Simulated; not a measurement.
Reactions of CH$_{9}$NOSi$_{2}$ (`C[SiH](N)[SiH2]O`).

Gas-phase electronic energies from the program, PBE0-D4/def2-TZVP geometries. CBS: MP2 limit from def2 TZ/QZ plus the TZ coupled-cluster correction, frozen cores. DFT in def2-TZVPP. B3LYP here is the variant with VWN-RPA as its local correlation; programs differ in this. Elements past krypton have def2 core potentials. For Te outer-core shells are correlated without core-valence functions, which leaves a few kJ/mol of doubt a bond. One conformer a species, not always the lowest.

```tsv
reaction	CCSD/CBS(def2) (kcal/mol)	B2PLYP (kcal/mol)	r2SCAN-D4 (kcal/mol)	B3LYP-D4 (kcal/mol)	CCSD(T)/CBS(def2) (kcal/mol)
`C[SiH](N)[SiH2]O` + `OCF` → `O[SiH2]OCF` + `C[SiH2]N`	-29.2	-29.5	-26.4	-27.2	-28.1
`C[SiH](N)[SiH2]O` → `OC([SiH3])N[SiH3]`	57.4	56.3	58.2	55.5	57.4
`C[SiH](N)[SiH2]O` + `[SiH3]NCS` → `C[SiH](N)CS` + `O[SiH2]N[SiH3]`	-41.3	-39.9	-38.8	-38.1	-40.9
`C[SiH](N)[SiH2]O` + `BCBO` → `B[SiH2][SiH](C)N` + `OBCO`	49.6	49.7	47.9	47.9	49.4
`C[SiH](N)[SiH2]O` + H₂Te → `O[SiH2][TeH]` + `C[SiH2]N`	-19.2	-18.7	-17.3	-16.9	-18.8
```

Largest T1 diagnostic: 0.014, for `B[SiH2][SiH](C)N`.

Wall times of runs on species here (3 to 15 atoms): PBE0-D4/def2-TZVPP single point (13 runs), 0.25 to 4.7 s each; PBE0-D4/def2-TZVP vibrational analysis (7 runs), 1.5 s to 2.8 min each. They ran on 2 to 4 threads of various AMD EPYC, Arm Neoverse and Intel Xeon processors (where recorded). Some hosts were shared with other jobs. The program was a development build.
